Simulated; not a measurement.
Reactions of C3H5FSi, SMILES `C=C1C[SiH]1F`.

Computed with an electronic-structure code on PBE0-D4/def2-TZVP structures; ΔE is electronic, products minus reactants. CBS: MP2 limit from def2 TZ/QZ plus the TZ coupled-cluster correction, frozen cores. This one scheme is used for every species, atoms too. For atomizations the MP2-based limit and the directly extrapolated one differ by several kJ/mol either way, and by 10 to 25 for some Ge, Se and Sn compounds, so smaller differences from it don't rank the levels. Open shells (•) are unrestricted, without spin–orbit coupling. Spin–orbit coupling would lower the free atoms: a little for C, F, Si. One conformer a species, not always the lowest.

Q: Order these by ΔE at CCSD(T)/CBS, lowest first. (An estimate is asked.)
A. `C=C1C[SiH]1F` + BH₃ → `B[SiH]1CC1=C` + H–F
B. `C=C1C[SiH]1F` + H₂ → `C=C1C[SiH2]1` + H–F
C. `C=C1C[SiH]1F` + fluoromethane → `C=C1C[SiH]1CF` + H–F
D. `C=C1C[SiH]1F` → 3 C• + F• + 5 H• + Si•
E. `C=C1C[SiH]1F` → `FC1([SiH3])C=C1`
F. `C=C1C[SiH]1F` → `F/C=C1/C[SiH2]1`

A: B (+24.8 kcal/mol), A (+28.7 kcal/mol), C (+34.5 kcal/mol), F (+46.9 kcal/mol), E (+60.4 kcal/mol), D (+963.7 kcal/mol).

Largest T1 diagnostic: 0.016, for `B[SiH]1CC1=C`.

Wall-clock times of runs on species here (2 to 13 atoms): PBE0-D4/def2-TZVP vibrational analysis (6 runs), 0.15 s to 2.2 min each; PBE0-D4/def2-TZVP relaxation (10 runs), 0.15 to 31 s each. They ran on 2 to 4 threads of Arm Neoverse V1 or Arm Neoverse V2 (where recorded). Some hosts were shared, so the times are rough. The program was a development build.
